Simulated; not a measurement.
Np XXVII, 67 electrons, occupied as [Kr] 4d10 4f14 5s2 5p5 (the NIST ground configuration). All-electron calculation, scalar-relativistic Kohn-Sham, PBE, spin-polarised, spherical densities, finite nucleus; open shells are filled with parallel spins first (spin-orbit coupling, left out, can overturn this in heavy ions); Fermi nuclear charge, rms radius 5.7436 fm. Program: a radial shooting solver on a logarithmic mesh with Libxc functionals.

Radial electron density D(r) = 4 pi r^2 rho(r):

```
   r/bohr * D(r) (the largest magnitude, 183, reaches the edge; | marks zero)
0.0006118 |   *
0.0007009 |   *
0.0007966 |    *
0.0009127 |     *
 0.001037 |      *
 0.001179 |        *
 0.001351 |         *
 0.001535 |           *
 0.001745 |             *
 0.001999 |               *
 0.002272 |                 *
 0.002603 |                    *
 0.002958 |                       *
 0.003362 |                          *
 0.003852 |                             *
 0.004378 |                                *
 0.004976 |                                  *
 0.005701 |                                    *
 0.006479 |                                      *
 0.007423 |                                       *
 0.008437 |                                        *
 0.009589 |                                       *
  0.01099 |                                      *
  0.01249 |                                     *
  0.01431 |                                   *
  0.01626 |                                   *
  0.01848 |                                   *
  0.02117 |                                     *
  0.02406 |                                        *
  0.02735 |                                            *
  0.03133 |                                                 *
  0.03561 |                                                    *
   0.0408 |                                                      *
  0.04637 |                                                     *
   0.0527 |                                                  *
  0.06038 |                                              *
  0.06862 |                                           *
  0.07799 |                                          *
  0.08936 |                                             *
   0.1016 |                                                  *
   0.1164 |                                                    *
   0.1322 |                                                  *
   0.1503 |                                            *
   0.1722 |                                    *
   0.1957 |                                *
   0.2242 |                                *
   0.2548 |                                   *
   0.2896 |                                    *
   0.3318 |                                  *
   0.3771 |                           *
   0.4286 |                    *
   0.4911 |             *
   0.5582 |         *
   0.6395 |      *
   0.7268 |    *
    0.826 |  *
   0.9464 |*
    1.076 |*
    1.222 *
    1.401 *
    1.592 *
    1.824 *
```

D(r) has 4 maxima, at r = 0.00837, 0.0415, 0.117, 0.287 bohr, and minima at 0.0169, 0.0737, 0.209 bohr, inside which lie 1.83, 10.81, 30.36 electrons.

Run time: the run behind this took 0.22 s of wall time on one thread (processor not recorded).
